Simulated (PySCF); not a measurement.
## What settings do to a single point of Pb(CCH)4

The sound run of Pb(CCH)4 (singlet) uses PySCF 2.14.0, RKS PBE0, Pb def2-SVP with ECP60, C def2-SVP, H def2-SVP; non-relativistic Hamiltonian with scalar-relativistic core potentials where named; density fitting; no spin-orbit coupling, grid (50, 194), threshold 1e-8 Eh and 55 cycles, at the relaxed geometry:

```xyz
13

Pb    0.0000    0.0000    0.0000
C     1.2373    1.2373    1.2373
C     1.9388    1.9388    1.9388
H     2.5601    2.5601    2.5601
C    -1.2373   -1.2373    1.2373
C    -1.9388   -1.9388    1.9388
H    -2.5601   -2.5601    2.5601
C     1.2373   -1.2373   -1.2373
C     1.9388   -1.9388   -1.9388
H     2.5601   -2.5601   -2.5601
C    -1.2373    1.2373   -1.2373
C    -1.9388    1.9388   -1.9388
H    -2.5601    2.5601   -2.5601
```

There Pb1 has a Mulliken charge of 0.84 e and the dipole about the centre of mass is 0.00 D. Each run below changes one thing and starts from free metal ions and neutral atoms unless it says otherwise; with 55 cycles, smearing, a level shift and second-order steps follow where DIIS fails, and their cycles count. Energy shifts count from the sound run.

| change | outcome | cycles | energy shift (eV) | largest force component (eV/Å) | charge on Pb1 (e) | dipole about the centre of mass (D) |
| --- | --- | --- | --- | --- | --- | --- |
| H4 put 1.1 Å from Pb1, limit 79 cycles | converged | 11 | 14.34 | 24.41 | 1.21 | 7.27 |
| threshold 0.001 | converged | 6 | 0.0005 | 0.03 | 0.84 | 0.00 |
| start from a density of up to 30 smeared cycles (not counted) | converged | 6 | 0.0000 | 0.00 | 0.84 | 0.00 |
| all coordinates × 1.05 | converged | 9 | 1.21 | 2.28 | 0.99 | 0.00 |
| grid (99, 590) | converged | 9 | 0.0050 | 0.02 | 0.84 | 0.00 |

Question: How does the run with this change end: spin (2S) set to 12, limit 100 cycles?

Answer: outcome not converged, cycles 12.

Unsound on purpose, so not properties of the compound: H4 put 1.1 Å from Pb1, limit 79 cycles.

Forces carry noise of the integration grid, about 0.01 to 0.03 eV/Å.

Timing: 8 timed runs behind this (inputs of 13 atoms; 1 unconverged or failed) lasted 3.2 to 12 s of wall time each (median 3.6 s), on 4 threads of AMD EPYC 9R45 (Zen 5). The hosts were shared, so the times are rough.
